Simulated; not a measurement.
Cost and error against full CI for [AlH2]+ (multiplicity 1, 62 basis functions): one start relaxed (with any descent from a saddle) and its vibrations computed at each level with the program in cc-pVTZ; correlated levels with the program's default frozen cores. Costs are ratios of processor time on one shared machine, given to one figure, and levels within a factor of 2 count as equal; they include the program's searches for a lower electronic state, finite-difference vibrations and, for the cheapest levels, a share of start-up time; FCI started from a pre-relaxed geometry, so its cost is a lower bound. The cheapest run took about 6 core-seconds; the ratios of the correlated levels grow steeply with the size of the molecule.

End geometry at FCI (restricted):

```xyz
3

Al     0.0000     0.0000    -0.0001
H      0.2449    -1.5303     0.0860
H     -0.2449     1.5303    -0.0859
```
Charge +1, spin multiplicity 1.

| level | relative cost | geometry steps |
|---|---|---|
| HF | 1 | 3 |
| PBE0 | 2 | 3 |
| MP2 | 2 | 4 |
| CCSD(T) | 7 | 3 |
| FCI | 60 | 2 |

Q: With a budget of 3 times the cheapest level, which comes closest to FCI in the wavenumbers?

A: PBE0, 3 cm⁻¹ away on average. PBE0, MP2, HF fit the budget; CCSD(T), FCI does not.

```tsv
level	relative cost	geometry steps	largest bond-length error (Å)	mean absolute wavenumber error, modes matched by rank (cm⁻¹)
HF	1	3	0.011	66
PBE0	2	3	0.003	3
MP2	2	4	0.009	37
CCSD(T)	7	3	0.000	2
FCI	60	2	zero by definition	zero by definition
```

Full CI is exact within this basis and frozen core, and small bases are far from the limit.

FCI: Full CI is exact only within this basis and frozen core, and gives the lowest state of the symmetry of its starting determinant.
